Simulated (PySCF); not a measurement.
Match the calculated data to a structure.

All candidates are C8H16.

* 13C NMR: chemical shifts (computed TMS as zero) by class: 38.7 (2 C), 36.7 (2 C), 34.9 (1 C), 26.6 (2 C), 25.2 (1 C) ppm [GIAO PBE0/pcSseg-1]
* 1H NMR: chemical shifts (computed TMS as zero) by class: 1.80 (1 H), 1.76 (2 H), 1.55 (2 H), 1.52 (2 H), 1.51 (2 H), 1.39 (2 H), 1.25 (2 H), 0.92 (3 H) ppm [GIAO PBE0/pcSseg-1]
* Rotational structure: rotational constants A, B, C: 3.007, 1.702, 1.264 GHz [GFN2-xTB]
* Dipole: 0.09 D [PBE0/pcSseg-1]

The electronic properties come from PySCF, for the isolated species, density fitting. Levels stand in brackets. One conformer (not necessarily the lowest) at the GFN2-xTB geometry, without solvent, vibrations or thermal averaging. NMR classes are plain means over equivalent atoms (diastereotopic ones count apart unless rotation or inversion swaps them), as if these changed places fast.

**Question.** Which candidate is it?
A. `CC(C)=C(C)C(C)C` (2,3,4-trimethyl-2-pentene)
B. `CC1CCCCCC1` (methylcycloheptane)
C. `CC[C@H](C)C=C(C)C` (2,4-dimethyl-2-hexene)
D. `C[C@H]1CC[C@H](C)CC1` (trans-1,4-dimethylcyclohexane)
E. `CC1(C)CCCCC1` (1,1-dimethylcyclohexane)

**Answer.** B. It is `CC1CCCCCC1`. Numbering: `[CH3:1][CH:2]1[CH2:3][CH2:4][CH2:5][CH2:6][CH2:7][CH2:8]1`. Its formula, C8H16, gives 1 degree of unsaturation: 1 ring and 0 π bonds in the structure found. 8 carbons fall into 5 classes; from least to most shielded: ring CH2 carbon [C3/C8] (38.7 ppm, 2 C), ring CH2 carbon [C5/C6] (36.7 ppm, 2 C), sp3 CH carbon [C2] (34.9 ppm), ring CH2 carbon [C4/C7] (26.6 ppm, 2 C, up to 4.7 ppm apart in this geometry), methyl carbon [C1] (25.2 ppm). Hydrogen classes from least to most shielded: 1 H on an sp3 CH carbon, C2 (1.80 ppm), 2 H on 2 ring CH2 carbons, C3/C8 (1.76 ppm), 2 H on 2 ring CH2 carbons, C5/C6 (1.55 ppm, a mean of values up to 0.8 ppm apart in this geometry), 2 H on 2 ring CH2 carbons, C4/C7 (1.52 ppm, a mean of values up to 0.5 ppm apart in this geometry), 2 H on 2 ring CH2 carbons, C5/C6 (1.51 ppm, a mean of values up to 0.8 ppm apart in this geometry), 2 H on 2 ring CH2 carbons, C4/C7 (1.39 ppm), 2 H on 2 ring CH2 carbons, C3/C8 (1.25 ppm, a mean of values up to 0.7 ppm apart in this geometry), 3 H on a methyl carbon, C1 (0.92 ppm). The optimised geometry has point group C1 and is an asymmetric top.

The others, at the same levels:
- `CC(C)=C(C)C(C)C` fails: it has 7 carbon classes against 5; its computed 13C shifts are 142.4 (1 C), 130.4 (1 C), 34.9 (1 C), 24.2 (1 C), 22.7 (1 C), 21.7 (2 C), 14.9 (1 C) ppm, 1H shifts are 2.69 (1 H), 1.87 (3 H), 1.75 (3 H), 1.56 (3 H), 0.97 (6 H) ppm and rotational constant A is 2.790 GHz (against 3.007 GHz).
- `C[C@H]1CC[C@H](C)CC1` fails: it has 3 carbon classes against 5; its computed 13C shifts are 39.0 (4 C), 36.6 (2 C), 25.2 (2 C) ppm, 1H shifts are 1.71 (4 H), 1.09 (2 H), 0.96 (6 H), 0.88 (4 H) ppm and rotational constant A is 4.162 GHz (against 3.007 GHz).
- `CC1(C)CCCCC1` fails: its computed 13C shifts are 42.3 (2 C), 31.9 (1 C), 30.7 (2 C), 30.4 (1 C), 26.0 (2 C) ppm, 1H shifts are 1.53 (4 H), 1.42 (2 H), 1.24 (4 H), 0.93 (6 H) ppm and smallest rotational constant is 1.502 GHz (against 1.264 GHz).
- `CC[C@H](C)C=C(C)C` fails: it has 8 carbon classes against 5; its computed 13C shifts are 139.5 (1 C), 139.2 (1 C), 39.2 (1 C), 34.6 (1 C), 29.2 (1 C), 24.8 (1 C), 20.5 (1 C), 15.3 (1 C) ppm, 1H shifts are 5.08 (1 H), 2.16 (1 H), 1.80 (3 H), 1.75 (3 H), 1.46 (1 H), 1.03 (3 H), 0.96 (1 H), 0.91 (3 H) ppm and rotational constant A is 2.551 GHz (against 3.007 GHz).

Each candidate is one conformer, not necessarily the lowest. Dipoles, sizes and rotational constants follow the conformer. The torsions of the flexible species, by atom-mapped SMILES:
- `[CH3:1][C:2]([CH3:3])=[C:4]([CH3:5])[CH:6]([CH3:7])[CH3:8]`: C2–C4–C6–C7 104°
- `[CH3:1][CH2:2][C@H:3]([CH3:4])[CH:5]=[C:6]([CH3:7])[CH3:8]`: C1–C2–C3–C4 -175°, C2–C3–C5–C6 -118°

The conformers of `CC1CCCCCC1`, `C[C@H]1CC[C@H](C)CC1` and `CC1(C)CCCCC1` aren't listed.

Run times: 5 timed runs behind this (PBE0/pcSseg-1 NMR shielding; inputs of 24 atoms) needed 31 to 70 s of wall time each (median 39 s), on one thread of Arm Neoverse V1 (where recorded). Some hosts were shared with other jobs, which can slow a run.
